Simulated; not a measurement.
Results of a calculation; reference values are marked as such.
Es II, 98 electrons, occupied as [Hg] 5f11 6p5 7s1 6d1 (not the ground configuration). Level of theory: Dirac Kohn-Sham, HCTH/407, spin-unpolarised, spherical densities, finite nucleus; open shells fill j = l - 1/2 first; Fermi nuclear charge, rms radius 5.85 fm (estimated from 0.836 A^(1/3) + 0.57 fm) (a radial shooting solver on a logarithmic mesh with Libxc functionals). Some entries of the table are withheld. Estimate them.

orbital  occ.  eigenvalue (eV)  r(max) (bohr)  <r^2> (bohr^2)
1s1/2       2        -138563.4       0.007071       0.0002117
2s1/2       2        -26652.29        0.04327        0.003076
2p1/2       2        -25811.87        0.03013        0.002077
2p3/2       4        -20264.33        0.04002        0.003232
3s1/2       2        -6891.711         0.1226         0.01996
3p1/2       2        -6497.874         0.1129         0.01775
3p3/2       4        -5194.618         0.1323         0.02378
3d3/2       4        -4571.034         0.1011         0.01766
3d5/2       6        -4318.214         0.1061         0.01924
4s1/2       2        -1835.179         0.2719         0.09111
4p1/2       2        -1651.635         0.2669         0.08985
4p3/2       4        -1298.926         0.3038          0.1157
4d3/2       4        -1007.679         0.2904          0.1128
4d5/2       6        -944.5800         0.3006          0.1207
4f5/2       6        -560.1670         0.2510          0.1096
4f7/2       8        -542.7220         0.2555          0.1133
5s1/2       2        -426.4819         0.5540          0.3741
5p1/2       2        -350.8495         0.5653          0.3988
5p3/2       4        -260.1882         0.6392          0.5145
5d3/2       4        -149.1154            (1)          0.6247
5d5/2       6        -135.6507            (2)          0.6726
6s1/2       2         -67.2013          1.164           1.816
6p1/2       2              (3)          1.260           2.260
6p3/2       3              (4)          1.473           3.201
5f5/2       6              (5)         0.8364           1.509
5f7/2       5              (6)         0.8541           1.631
7s1/2       1         -10.1366          2.996           13.66
6d3/2       1          -7.9181          2.051           8.873
6d5/2       0          -7.1889          2.184           10.26
7p1/2       0          -6.5359            (7)             (8)
7p3/2       0          -5.4363            (9)            (10)

Answer. 
(1) 5d3/2 r(max) (bohr): 0.6776
(2) 5d5/2 r(max) (bohr): 0.7008
(3) 6p1/2 eigenvalue (eV): -44.6599
(4) 6p3/2 eigenvalue (eV): -30.4704
(5) 5f5/2 eigenvalue (eV): -15.1363
(6) 5f7/2 eigenvalue (eV): -13.2923
(7) 7p1/2 r(max) (bohr): 3.732
(8) 7p1/2 <r^2> (bohr^2): 21.45
(9) 7p3/2 r(max) (bohr): 4.556
(10) 7p3/2 <r^2> (bohr^2): 28.11

Cost: the calculation behind this needed 0.32 s (wall time) on one thread (processor not recorded).
